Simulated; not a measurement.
Reactions of `BBC(=N)O`.

Program: an electronic-structure code. Geometries: PBE0-D4/def2-TZVP. ΔE: electronic, gas phase. CCSD(T)/CBS is the MP2 limit (def2-TZVPP, def2-QZVPP) plus CCSD(T) − MP2 in def2-TZVPP, frozen cores. This one scheme is used for every species, atoms too. Functionals use def2-TZVPP. B3LYP here is the variant with VWN-RPA as its local correlation; programs differ in this. No spin–orbit coupling; open shells (•) take unrestricted orbitals. Spin–orbit coupling would lower the free atoms: a little for B, C, O. For Br outer-core shells are correlated without core-valence functions, so the limit isn't a true one: a few kJ/mol of doubt a bond, and 10 to 20 or more in all where bonds break to atoms. Scalar relativity is left out up to krypton. One conformer a species, not always the lowest.

| reaction | r2SCAN-D4 (kcal/mol) | PBE0-D4 (kcal/mol) | B3LYP-D4 (kcal/mol) | CCSD/CBS(def2) (kcal/mol) |
| --- | --- | --- | --- | --- |
| `BBC(=N)O` + H₂ → `BB` + `N=CO` | -6.6 | -7.5 | -7.3 | -9.0 |
| `BBC(=N)O` → 2 B• + C• + 5 H• + N• + O• | 901.0 | 901.1 | 901.0 | 872.0 |
| `BBC(=N)O` + NH₃ → `N=C(O)BN` + BH₃ | -39.4 | -39.4 | -40.7 | -41.5 |
| `BBC(=N)O` + HBr → `N=C(O)Br` + `BB` | 14.4 | 14.8 | 14.9 | 15.9 |
| `BBC(=N)O` + HBr → `BBBr` + `N=CO` | -23.2 | -23.4 | -22.5 | -24.4 |
| `BBC(=N)O` + `[NH2][AlH2]` → `N=C(O)[NH][AlH2]` + `BB` | -1.5 | -1.9 | -0.9 | -0.7 |
| `BBC(=N)O` + `C[SiH](O)F` → `BBO[SiH](C)F` + `N=CO` | -29.8 | -30.1 | -31.2 | -31.9 |
| `BBC(=N)O` + H₂ → `BBC=N` + H₂O | -4.9 | -6.4 | -6.3 | -10.2 |
| `BBC(=N)O` → `BB(O)N=C` | -46.8 | -47.1 | -48.8 | -49.7 |
| `BBC(=N)O` + HCl → `BBCl` + `N=CO` | -24.0 | -24.2 | -23.6 | -24.7 |

Give the CCSD(T)/CBS values in the same order. (Estimate.)

Computed: -7.6, 887.4, -41.7, 15.5, -24.4, -0.4, -31.5, -9.2, -49.5, -24.6 kcal/mol.

Largest T1 diagnostic: 0.015, for `BBC=N`.

Wall-clock times of runs on species here (2 to 13 atoms): PBE0-D4/def2-TZVPP single point (19 runs), 0.05 to 4.2 s each; B3LYP-D4/def2-TZVPP single point (19 runs), 0.1 to 7.5 s each; PBE0-D4/def2-TZVP relaxation (19 runs), 0.15 s to 2.5 min each; PBE0-D4/def2-TZVP vibrational analysis (18 runs), 0.15 s to 3.7 min each. They ran on 2 to 4 threads of various AMD EPYC and Arm Neoverse processors (where recorded). Some hosts were shared with other jobs. The program was a development build.
